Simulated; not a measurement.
All-electron atom: Pm V in [Kr] 4d10 4f3 5s1.5 5p6 6p0.5 (fractional occupations, a model configuration). Method: Dirac Kohn-Sham, PBE, spin-unpolarised, spherical densities, finite nucleus; open shells are shared between the two j in proportion to 2j + 1; Fermi nuclear charge, rms radius 4.962 fm; computed with a radial shooting solver on a logarithmic mesh with Libxc functionals.

X-ray form factor f0, the Fourier transform of the density (f0(0) = 57):

sin(theta)/lambda (1/angstrom)  f0 (electrons)
0.05                                    56.317
0.1                                     54.461
0.15                                    51.854
0.2                                     48.881
0.25                                    45.806
0.3                                     42.811
0.4                                     37.469
0.5                                     33.123
0.6                                     29.543
0.8                                     23.897
1                                       19.931
1.25                                    16.761
1.5                                     14.550
2                                       10.795

Timing: the calculation behind this took 0.17 s on one thread (processor not recorded).
